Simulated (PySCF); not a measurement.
Al(Cl)(OH)2(NH3) (AlClH₅NO₂), SMILES N.[Cl][Al]([OH])[OH] (of its parts, which are bonded in the computed structure), neutral, multiplicity 1.

The structure is a stationary point at r2SCAN-D4/def2-SVP. The structure was generated by enumeration; whether it is a known compound was not checked. Other conformers were not sampled.

Two levels are set side by side: TDDFT-PBE/def2-SVPD (PySCF) and TDDFT-ωB97X/def2-SVPD (PySCF). Vertical, same geometry. The lowest singlet is HOMO→LUMO 100 % with PBE and HOMO→LUMO 65 %, HOMO→LUMO+1 11 % with the other functional; states are paired by order. Differences are taken from unrounded values.

| quantity | TDDFT-PBE |
|---|---|
| lowest singlet excitation (eV) | 5.18 |
| lowest triplet excitation (TDA) (eV) | 5.12 |
| first bright state (f over 0.05) (eV) | 6.52 |
| its oscillator strength | 0.07 |

Problem. These are the TDDFT-PBE values. What does TDDFT-ωB97X give? (The exact figures need the calculation; the answer reports its results.)

Solution. 
```
quantity                               TDDFT-ωB97X  TDDFT-PBE minus TDDFT-ωB97X
-------------------------------------  -----------  ---------------------------
lowest singlet excitation (eV)                7.24                        -2.06
lowest triplet excitation (TDA) (eV)          7.05                        -1.93
first bright state (f over 0.05) (eV)         7.76                        -1.24
its oscillator strength                       0.16                        -0.09
```

A lower first singlet is the usual sign of a functional without exact exchange. Differences between two approximate levels are no errors against the true value.

Rough cost on one machine, each run with all the roots and properties that it gave: TDDFT-ωB97X against TDDFT-PBE about 20 times.
